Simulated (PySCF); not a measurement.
Species: CH6BO2P.
Geometry (PBE0-D3(BJ)/def2-SVP, Å), atoms numbered from 1 in this order:
```
atom  x, y, z in Å
C1     1.7989    0.1699    0.2955
O2     0.6269    0.9187    0.1149
B3    -0.6059    0.3615   -0.0207
O4    -1.6744    1.1855   -0.1564
P5    -0.9259   -1.5518    0.1061
H6     1.6402   -0.6881    0.9717
H7     2.5648    0.8219    0.7392
H8     2.1821   -0.2092   -0.6667
H9    -1.4023    2.1116   -0.1207
H10   -0.0125   -1.9276   -0.9243
H11   -2.0762   -1.5560   -0.7318
```

Computed with PBE0-D3(BJ)/def2-SVP geometry optimisation, gas phase (PySCF 2.14.0).

Masses are those of the commonest isotopes; rigid-rotor values at the optimised geometry. The values belong to one conformer with, in the numbering `[CH3:1][O:2][B:3]([OH:4])[PH2:5]`, C1–O2–B3–O4 178°, O2–B3–O4–H -1°, O2–B3–P5–H -57° and -152°.

Problem. What are A, B and C (cm⁻¹)?

Solution. Ia = 110.78, Ib = 153.55, Ic = 257.67 u·Å²; 505379 MHz·u·Å²/I gives 4562, 3291 and 1961 MHz, that is A = 0.15217, B = 0.10979, C = 0.06542 cm⁻¹.

Problem. What kind of rotor is it?

Solution. An asymmetric top: κ = (2 × 3291 − 4562 − 1961)/(4562 − 1961) = 0.02.

Problem. Is it planar, by Δ = Ic − Ia − Ib?

Solution. Not planar: Δ = Ic − Ia − Ib = -6.66 u·Å². For a rigid frame Δ = −2 Σ m c², so Σ m c² = 3.33 u·Å² lies off the ab plane: 3.20 from hydrogen and 0.12 from heavier atoms. The atom farthest from that plane is 1.08 Å away.

Problem. Give the other two planar moments, Paa and Pbb, and the rms extents of the mass along the axes.

Solution. Paa = Σ m a² = (Ib + Ic − Ia)/2 = 150.22 and Pbb = Σ m b² = (Ia + Ic − Ib)/2 = 107.45 u·Å². With the mass M = 92.02 u, the rms extents √(P/M) along a, b and c are 1.28, 1.08, 0.19 Å.

Problem. Which types of transition are allowed, and where do some lines up to J = 4 fall?

Solution. The dipole components are |μa| = 2.02 D, |μb| = 0.20 D, |μc| = 0.64 D. Intensities carry the squares of the components, which stand as 1.00 : 0.01 : 0.10 (a : b : c). Some lines, for components of 0.1 D or more:

```
type  branch         J(Ka,Kc)    MHz  lower level (cm⁻¹)
   c       Q  2(1,2) ← 2(0,2)    574               0.505
   a       Q  4(3,1) ← 4(3,2)   1271               2.373
   b       R  1(1,1) ← 0(0,0)   6523               0.000
   b       Q  3(1,2) ← 3(0,3)   7947               0.965
   b       Q  4(1,3) ← 4(0,4)  12077               1.553
   b       R  3(1,3) ← 2(0,2)  14002               0.505
   c       R  2(2,0) ← 1(1,0)  16281               0.262
   c       R  2(2,1) ← 1(1,1)  16977               0.218
   a       R  4(0,4) ← 3(0,3)  17627               0.965
   b       R  3(2,2) ← 2(1,1)  19570               0.657
   b       R  4(2,3) ← 3(1,2)  22857               1.231
   c       R  4(3,1) ← 3(2,1)  30582               1.395
   b       R  4(3,1) ← 3(2,2)  33155               1.310
```

Stationary, but not proved a minimum. No vibrational averaging or centrifugal distortion is included, and the geometry carries the error of its method. A rigid rotor knows nothing of internal rotation, which can split or shift real lines. Quadrupole hyperfine structure (11B) is left out.

On one thread of an Arm Neoverse V1, on a shared host, this took 41 s. This is the geometry optimisation.
